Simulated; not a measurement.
All-electron atom: Cn I in [Rn] 5f14 6d10 7s1.5 7p0.5 (fractional occupations, a model configuration).

All-electron calculation, Dirac Kohn-Sham, BLYP, spin-unpolarised, spherical densities, point nucleus; open shells fill j = l - 1/2 first. Program: a radial shooting solver on a logarithmic mesh with Libxc functionals.

Energy parts (eV):
| part | energy |
|---|---|
| total | -1293255.66 |
| kinetic | 1895088.16 |
| electron-nucleus | -3629368.86 |
| Hartree | 460304.57 |
| exchange-correlation | -19279.54 |

Orbitals (lengths in bohr, moments of r in powers of bohr; <r^-3> diverges for s and p1/2; r(90%) holds 90 % of the orbital's charge):
orbital  occ.  eigenvalue (eV)  <r^-3>       <r^4>  r(90%)  small-component weight
1s1/2       2        -192977.6       -   6.071e-08  0.0186                2.09e-01
2s1/2       2        -39217.66       -   7.291e-06  0.0647                5.16e-02
2p1/2       2        -37965.26       -   3.860e-06  0.0548                5.17e-02
2p3/2       4        -27054.74   74090  0.00001173  0.0728                3.88e-02
3s1/2       2        -10489.01       -   0.0002646   0.158                1.81e-02
3p1/2       2        -9938.821       -   0.0002161   0.151                1.80e-02
3p3/2       4        -7299.860   20140   0.0004811   0.184                1.42e-02
3d3/2       4        -6536.069    3649   0.0002893   0.163                1.41e-02
3d5/2       6        -6088.636    2427   0.0003535   0.171                1.33e-02
4s1/2       2        -2988.133       -    0.004990   0.327                7.03e-03
4p1/2       2        -2730.838       -    0.004859   0.326                6.91e-03
4p3/2       4        -1979.537    5902    0.009665   0.387                5.43e-03
4d3/2       4        -1608.456    1046    0.009153   0.383                5.20e-03
4d5/2       6        -1488.104   670.4     0.01078   0.399                4.90e-03
4f5/2       6        -1001.051   182.4    0.008829   0.381                4.55e-03
4f7/2       8        -965.6717   165.1    0.009526   0.388                4.43e-03
5s1/2       2        -770.5770       -     0.07255   0.636                2.66e-03
5p1/2       2        -658.2309       -     0.08013   0.653                2.53e-03
5p3/2       4        -443.3655    1680      0.1585   0.774                1.93e-03
5d3/2       4        -288.1265   268.7      0.2105   0.834                1.69e-03
5d5/2       6        -257.9779   168.4      0.2505   0.870                1.57e-03
5f5/2       6         -75.3575   33.69      0.5559    1.06                1.14e-03
5f7/2       8         -69.0493   29.92      0.6158    1.09                1.09e-03
6s1/2       2        -136.7790       -       1.280    1.30                7.86e-04
6p1/2       2         -97.1184       -       1.747    1.41                6.83e-04
6p3/2       4         -52.9108   319.7       4.262    1.76                4.49e-04
6d3/2       4         -10.5670   30.22       18.76    2.53                2.46e-04
6d5/2       6          -7.3764   16.95       29.25    2.81                2.06e-04
7s1/2     1.5          -9.8938       -       73.29    3.60                1.09e-04
7p1/2     0.5          -3.0610       -       314.6    5.15                5.51e-05
7p3/2       0          -0.8872   10.66        2404    8.48                1.89e-05

The highest occupied level is 7p1/2 at -3.061 eV. Summed over all electrons, <r^2> = 81.27 bohr^2, which gives a Langevin (diamagnetic) susceptibility term of -64.4 x 10^-6 cm^3/mol. The density falls to 0.001 e/bohr^3 at r = 4.42 bohr.

Time and hardware: the calculation behind this took 0.2 s (wall time) on one thread (processor not recorded).
